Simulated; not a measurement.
```xyz
9

F    -2.298   -1.000    0.060
Si   -0.868   -0.712   -0.593
B    -0.039    1.093   -0.263
C     0.901    0.219    0.643
O     0.383   -1.126    0.420
H    -0.862   -1.478   -1.864
H    -0.028    2.263   -0.476
H     1.962    0.269    0.363
H     0.849    0.474    1.711
```

Charge 0, multiplicity 1.

(1) List the r2SCAN/def2-TZVPP orbital energies in eV. (An estimate is asked.)

Results:

(1) The calculation gave: Occupied: -1792.11, -666.11, -515.78, -274.49, -181.14, -142.40, -97.31, -97.28, -97.22, -31.22, -26.69, -17.91, -14.53, -12.77, -11.98, -11.71, -11.06, -11.00, -10.64, -9.65, -7.63, -7.39, -6.85. Lowest empty: -3.30, -0.01, 0.97, 1.51, 1.79, 2.51, 2.63, 2.95.
